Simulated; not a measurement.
Values are calculated unless marked as measured or tabulated.
Lu, 71 electrons, occupied as [Xe] 4f14 5d1 6s2.

Code: a radial shooting solver on a logarithmic mesh with Libxc functionals. Model: scalar-relativistic Kohn-Sham, r2SCAN, spin-polarised, spherical densities, finite nucleus; open shells are filled with parallel spins first (spin-orbit coupling, left out, can overturn this in heavy ions); meta-GGA in the generalised Kohn-Sham scheme; Fermi nuclear charge, rms radius 5.37 fm.

Energy parts (eV):
| part | energy |
|---|---|
| total | -396279.35 |
| kinetic | 432909.79 |
| electron-nucleus | -976472.18 |
| Hartree | 155463.81 |
| exchange-correlation | -8180.77 |

Orbitals (lengths in bohr, moments of r in powers of bohr; <r^-3> diverges for s and p1/2; r(90%) holds 90 % of the orbital's charge):
orbital,occ.,eigenvalue (eV),r(90%),<r^-3>
1s down,1,-63312.80,0.0351,-
1s up,1,-63312.79,0.0351,-
2s up,1,-10801.99,0.127,-
2s down,1,-10801.96,0.127,-
2p up,3,-9500.415,0.119,16860
2p down,3,-9500.392,0.119,16860
3s down,1,-2457.240,0.311,-
3s up,1,-2457.226,0.311,-
3p down,3,-2064.722,0.317,3711
3p up,3,-2064.710,0.317,3711
3d up,5,-1592.801,0.299,483.2
3d down,5,-1592.797,0.299,483.2
4s down,1,-494.3237,0.686,-
4s up,1,-494.3200,0.686,-
4p down,3,-364.9677,0.738,839.7
4p up,3,-364.9612,0.738,839.8
4d down,5,-195.3804,0.823,92.72
4d up,5,-195.3780,0.823,92.72
5s up,1,-62.8595,1.70,-
5s down,1,-62.5992,1.69,-
5p up,3,-32.9402,2.06,104.9
5p down,3,-32.4914,2.04,106.4
4f up,7,-9.7485,1.25,13.85
4f down,7,-9.6784,1.24,13.91
6s up,1,-4.9650,5.37,-
6s down,1,-4.4784,5.60,-
5d up,1,-1.9111,4.83,3.186
6p up,0,-1.3733,7.78,5.686
5d down,0,-1.1911,5.04,3.113
6p down,0,-1.0421,7.26,5.501

The highest occupied level is 5d up at -1.911 eV. The spin density at the nucleus is 1.903 e/bohr^3 (1s 0.053, 2s -0.216, 3s 0.174, 4s 0.247, 5s -3.757, 6s 5.402). The density falls to 0.001 e/bohr^3 at r = 5.09 bohr. The electron density at the nucleus is 1.176e+06 e/bohr^3 (large components only).

Run time: the run behind this needed 0.46 s (wall time) on one thread (processor not recorded).
